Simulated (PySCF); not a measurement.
## Finite-field polarisability of Ag⁺ (silver, charge +1)

[Kr] 4d10, closed-shell 1S. Calculation: PySCF 2.14, in def2-QZVPPD with the def2 core potential (28 electrons) (7s5p4d4f2g, 88 functions); scalar relativity through the core potential. Frozen: 4s2 4p6. Energy changes in a uniform field (μhartree):

| axis | F (au) | HF | MP2 | CCSD | CCSD(T) |
| --- | --- | --- | --- | --- | --- |
| x | 0.0048 | -99.908 | -109.048 | -105.534 | -107.916 |
| x | 0.0096 | -399.769 | -436.393 | -422.311 | -431.862 |

Derive α along x at CCSD(T) from the two fields.

With ΔE = −αF²/2 − γF⁴/24, α = −(16 ΔE(F) − ΔE(2F))/(6F²) = 9.366 bohr³.

And the mean polarisability at each level?

HF 8.672, MP2 9.465, CCSD 9.160, CCSD(T) 9.366 bohr³.
